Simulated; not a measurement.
Reaction R1 + R2 → P1, each structure at its B3LYP-D3(BJ)/def2-TZVP stationary point, reached from a drawn start (curvature not checked).
R1, C2H6O (SMILES COC) (charge 0, multiplicity 1):
```xyz
9

C      1.168     0.056    -0.083
O     -0.036     0.256    -0.788
C     -1.172    -0.027    -0.004
H      1.272    -0.986     0.247
H      1.230     0.707     0.799
H      1.987     0.297    -0.760
H     -1.179    -1.074     0.330
H     -2.050     0.153    -0.623
H     -1.221     0.619     0.882
```
P1, C2H8O2 (SMILES COC.O) (charge 0, multiplicity 1):
```csv
atom,x (Å),y (Å),z (Å)
C,1.1952,-0.1920,0.7227
O,-0.0102,0.4536,0.3501
C,-1.1631,-0.2614,0.7602
H,1.2617,-1.1912,0.2777
H,1.2691,-0.2806,1.8125
H,2.0167,0.4187,0.3537
H,-1.1853,-1.2629,0.3159
H,-2.0305,0.3001,0.4191
H,-1.1965,-0.3541,1.8517
H,-0.0385,0.5814,-1.5187
O,-0.0446,0.4525,-2.4831
H,-0.0739,1.3359,-2.8618
```
R2: H2O (SMILES O), charge 0, multiplicity 1.

P less R. No zero-point or thermal terms. One arrangement of each flexible species, with no search for the lowest. No counterpoise correction.

Codes used: the program. All values are computed, each at the level named.

**Question.** One of these levels gives -13.6 kJ/mol for the reaction energy. Which one is it?
A. r2SCAN/def2-TZVPPD
B. PBE0/def2-TZVPPD
C. revPBE/def2-TZVPPD

**Answer.** C, revPBE/def2-TZVPPD. The others give -23.8 (r2SCAN/def2-TZVPPD), -21.0 (PBE0/def2-TZVPPD)
